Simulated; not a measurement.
Values are calculated unless marked as measured or tabulated.
Question: No IV, 99 electrons, occupied as [Hg] 5f14 6p5 (not the ground configuration). Code: a radial shooting solver on a logarithmic mesh with Libxc functionals. Model: scalar-relativistic Kohn-Sham, r2SCAN, spin-polarised, spherical densities, finite nucleus; open shells are filled with parallel spins first (spin-orbit coupling, left out, can overturn this in heavy ions); meta-GGA in the generalised Kohn-Sham scheme; Fermi nuclear charge, rms radius 5.9 fm (estimated from 0.836 A^(1/3) + 0.57 fm). Some entries of the table are withheld. Estimate them.

orbital  occ.  eigenvalue (eV)  r(max) (bohr)
1s up       1        -150124.6       0.006631
1s down     1        -150124.6       0.006631
2s up       1        -29311.92        0.04083
2s down     1        -29311.90        0.04083
2p up       3        -23335.80        0.03612
2p down     3        -23335.76        0.03612
3s up       1        -7671.261         0.1165
3s down     1        -7671.247         0.1165
3p up       3        -6045.854         0.1220
3p down     3        -6045.836         0.1220
3d up       5        -4853.070         0.1005
3d down     5        -4853.045         0.1005
4s up       1        -2093.618         0.2584
4s down     1        -2093.561         0.2584
4p up       3        -1563.840         0.2812
4p down     3        -1563.785         0.2812
4d up       5        -1106.917         0.2838
4d down     5        -1106.855         0.2838
4f up       7        -651.5082         0.2425
4f down     7        -651.4497         0.2425
5s up       1        -506.1797         0.5250
5s down     1        -506.0145         0.5250
5p up       3        -336.5480         0.5891
5p down     3        -336.4427         0.5892
5d up       5        -178.5075         0.6546
5d down     5        -178.3856         0.6547
6s up       1         -94.4390          1.100
6s down     1         -93.3837          1.098
6p up       3              (1)          1.342
6p down     2              (2)          1.340
5f up       7         -34.9370            (3)
5f down     7         -34.5244            (4)

Answer: 
(1) 6p up eigenvalue (eV): -55.0728
(2) 6p down eigenvalue (eV): -53.8305
(3) 5f up r(max) (bohr): 0.7836
(4) 5f down r(max) (bohr): 0.7822

Time and hardware: the run behind this needed 0.32 s of wall time on one thread (processor not recorded).
